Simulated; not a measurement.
Co II, 26 electrons, occupied as [Ne] 3s2 3p4 3d10 (not the ground configuration).

All-electron calculation, scalar-relativistic Kohn-Sham, r2SCAN, spin-polarised, spherical densities, finite nucleus; open shells are filled with parallel spins first; meta-GGA in the generalised Kohn-Sham scheme; Fermi nuclear charge, rms radius 3.7875 fm. Program: a radial shooting solver on a logarithmic mesh with Libxc functionals.

Energy parts (hartree):
part                       energy
total                 -1388.85615
kinetic                1406.77048
electron-nucleus      -3322.51449
Hartree                 586.08351
exchange-correlation    -59.19566

Orbitals (lengths in bohr, moments of r in powers of bohr; <r^-3> diverges for s and p1/2):
\begin{tabular}{lrrrr}
orbital & occ. & eigenvalue (hartree) & <r^4> & <r^-3> \\ \hline
1s up & 1 & -280.5110 & 0.00004648 & - \\
1s down & 1 & -280.4553 & 0.00004645 & - \\
2s up & 1 & -33.65205 & 0.01028 & - \\
2s down & 1 & -33.62438 & 0.01023 & - \\
2p up & 3 & -28.83513 & 0.007803 & 552.3 \\
2p down & 3 & -28.77772 & 0.007781 & 551.3 \\
3s up & 1 & -4.16691 & 0.7693 & - \\
3s down & 1 & -3.98928 & 0.8054 & - \\
3p up & 3 & -2.76431 & 1.074 & 68.94 \\
3p down & 1 & -2.60024 & 1.160 & 67.29 \\
3d up & 5 & -0.56200 & 5.792 & 5.941 \\
3d down & 5 & -0.45507 & 9.307 & 5.431 \\
4s down & 0 & -0.40193 & 120.6 & - \\
4s up & 0 & -0.39472 & 118.1 & - \\
4p down & 0 & -0.21956 & 389.6 & 2.833 \\
4p up & 0 & -0.21105 & 403.5 & 2.746 \\
\end{tabular}

The highest occupied level is 3d down at -12.383 eV. Summed over all electrons, <r^2> = 21.08 bohr^2, which gives a Langevin (diamagnetic) susceptibility term of -16.7 x 10^-6 cm^3/mol. The density falls to 0.001 e/bohr^3 at r = 3.40 bohr. The electron density at the nucleus is 1.736e+04 e/bohr^3 (large components only). The spin density at the nucleus is 1.313 e/bohr^3 (1s -1.987, 2s 1.104, 3s 2.196).

The calculation behind this took 0.16 s (wall time) on one thread of Arm Neoverse V2. The host was shared with other jobs.
